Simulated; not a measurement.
Computed with an electronic-structure code on PBE0-D4/def2-TZVP structures; ΔE is electronic, products minus reactants. CCSD(T)/CBS adds triple-zeta CCSD(T) − MP2 to the extrapolated MP2 energy (def2 sets, frozen cores). This one scheme is used for every species. DFT in def2-TZVPP. B3LYP here is the variant with VWN-RPA as its local correlation; programs differ in this. One conformer a species, not always the lowest.

Reaction (ligand exchange at the Si–N bond): `C[SiH](F)N[SiH](Cl)Cl` + `N[SiH3]` → `C[SiH](F)N[SiH3]` + `N[SiH](Cl)Cl`

`C[SiH](F)N[SiH](Cl)Cl`:

Cartesian coordinates in Å:
```
C 0.775 -1.623 0.256
Si -0.615 -0.658 0.998
F -0.235 -0.312 2.515
N -0.874 0.796 0.108
Si 0.169 1.597 -0.971
Cl -0.428 3.544 -1.118
Cl 0.123 0.786 -2.853
H 0.947 -2.536 0.830
H 0.549 -1.904 -0.776
H 1.705 -1.049 0.259
H -1.898 -1.394 1.067
H -1.787 1.220 0.209
H 1.569 1.532 -0.523
```

`N[SiH3]`:

```xyz
7

N     0.456    0.366    0.892
Si   -0.340   -0.293   -0.483
H     0.244    1.306    1.187
H     1.427    0.154    1.055
H    -1.797   -0.053   -0.326
H     0.064    0.272   -1.806
H    -0.054   -1.751   -0.520
```

`C[SiH](F)N[SiH3]`:

Z-matrix (Å, degrees):
```
C
Si 1 1.850
H 1 1.093 2 110.0
H 1 1.092 2 110.9 3 119.8
H 1 1.092 2 111.4 3 -119.5
F 2 1.606 1 107.0 3 58.1
N 2 1.713 1 112.2 3 -179.7
H 2 1.483 1 113.4 3 -58.0
Si 7 1.730 2 130.5 1 -38.4
H 7 1.011 2 114.0 1 150.7
H 9 1.484 7 107.6 2 3.7
H 9 1.487 7 111.7 2 -116.3
H 9 1.488 7 111.4 2 123.3
```

`N[SiH](Cl)Cl`:

Cartesian coordinates in Å:
```
N 0.473 -0.131 -0.998
Si -0.263 -0.123 0.525
Cl 1.219 -0.010 1.922
Cl -1.534 1.456 0.869
H 1.237 0.493 -1.202
H -0.070 -0.340 -1.821
H -1.063 -1.346 0.706
```

| level | ΔE (kcal/mol) | difference from CCSD(T)/CBS |
| --- | --- | --- |
| PBE-D4 | -0.5 | 0.0 |
| r2SCAN-D4 | -0.6 | -0.1 |
| PBE0-D4 | -0.5 | 0.0 |
| B3LYP-D4 | -0.4 | 0.1 |
| ωB97X-V | -0.5 | 0.0 |
| ωB97M-V | -0.5 | 0.0 |
| B2PLYP | -0.9 | -0.4 |
| PBE | -1.1 | -0.6 |
| r2SCAN | -0.8 | -0.3 |
| PBE0 | -1.1 | -0.6 |
| B3LYP | -1.3 | -0.8 |
| HF/def2-TZVPP | -1.3 | -0.8 |
| MP2/def2-TZVPP | -0.3 | 0.2 |
| SCS-MP2/def2-TZVPP | -0.5 | 0.0 |
| CCSD/def2-TZVPP | -0.6 | -0.1 |
| CCSD(T)/def2-TZVPP | -0.4 | 0.1 |
| HF/def2-QZVPP | -1.3 | -0.8 |
| MP2/def2-QZVPP | -0.4 | 0.1 |
| SCS-MP2/def2-QZVPP | -0.6 | -0.1 |
| HF/CBS(def2) | -1.3 | -0.8 |
| MP2/CBS(def2) | -0.4 | 0.1 |
| CCSD/CBS(def2) | -0.7 | -0.2 |
| CCSD(T)/CBS | -0.5 | 0 |

Largest T1 diagnostic among the species: 0.011.

The D4 term adds +0.9 kcal/mol with B3LYP and +0.6 kcal/mol with PBE0; it sums over pairs of atoms, weighted by their polarisabilities, and B3LYP, whose exchange is more repulsive, gets the larger term. In def2-TZVPP, CCSD(T) changes the Hartree–Fock value by +0.8 kcal/mol (the triples alone add +0.2 kcal/mol) and MP2 changes it by +1.0 kcal/mol.

CCSD(T)/CBS has its own doubt, a few kJ/mol and more with outer-core shells, so smaller differences from it don't rank the levels.

Wall times of runs on species here (7 to 13 atoms): PBE-D4/def2-TZVPP single point (4 runs), 0.65 to 12 s each on 2 to 4 threads, plus one NVIDIA H100 GPU for one of the runs; B97M-V/def2-TZVPP single point (2 runs), 2 to 6.5 s each on 2 to 4 threads; r2SCAN-D4/def2-TZVPP single point (4 runs), 1.2 to 12 s each on 2 to 4 threads, plus one NVIDIA H100 GPU for one of the runs; CCSD(T)/def2-TZVPP single point (4 runs), 3.6 s to 3.6 min each on 2 to 4 threads, plus one NVIDIA H100 GPU for 2 of the runs; PBE0-D4/def2-TZVP relaxation (4 runs), 4 to 83 s each on 2 to 4 threads, plus one NVIDIA H100 GPU for one of the runs; PBE0-D4/def2-TZVP vibrational analysis (2 runs), 15 to 90 s each on 2 to 4 threads. They ran on AMD EPYC 7R13 or Arm Neoverse V2. The hosts and some GPUs were shared with other jobs. The program was a development build.
